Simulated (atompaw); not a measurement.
**hafnium (Hf): PAW (atompaw) pseudisation with PBE, non-relativistic reference atom.**

```json
{
 "Element": "Hf (Z = 72)",
 "Generator": "atompaw 4.2.0.5",
 "Type": "PAW",
 "Functional": "PBE",
 "Relativity": "non-relativistic",
 "Frozen core": "[Kr] 4d10 4f14",
 "Valence charge": "12",
 "Reference configuration": "5s2 5p6 5d2 6s1 6p0 (charge +1)",
 "Partial waves": "5s (bound); 6s (bound); 5p (bound); 6p (bound, empty); 5d (bound); 5d channel at 2.55 Ry",
 "Local potential": "troulliermartins scheme with l = 3 at -0.5 Ry, radius 2.45 bohr",
 "Core correction": "smooth core density matched at 1.90 bohr",
 "Augmentation charge": "sinc compensation charge, radius 2.05 bohr; PAW radius 2.85 bohr; waves and projectors: bloechl"
}
```

All-electron outer shells of the reference configuration (PBE, non-relativistic, ld1.x):

```
shell  level (eV)  outermost node (bohr)  outermost maximum (bohr)
   5s      -62.27                   0.60                      1.10
   5p      -40.39                   0.62                      1.20
   4f      -30.09                      –                      0.45
   5d      -10.04                   0.67                      1.63
   6s       -9.84                   1.49                      3.04
   6p       -6.27                   1.70                      3.71
```

(1) Estimate the cutoffs (Ry, on a coarse ladder) from which the occupation-weighted sum of valence levels, in a spherical-Bessel basis at the reference potential, stays within 10 and 1 mRy of its value at 400 Ry.

(2) Does the potential have ghost states?

(3) Is the overlap operator S = 1 + Σ q|β⟩⟨β| positive definite (Bessel basis up to 400 Ry)?

Answers

(1) 45 Ry and 70 Ry.

(2) No extra level below or beside the all-electron valence levels (s, p, d, f tested).

(3) Yes: its lowest eigenvalue is 0.20 (s channel).

Time and hardware: the atompaw run behind this took 0.67 s of wall time on one thread (processor not recorded).
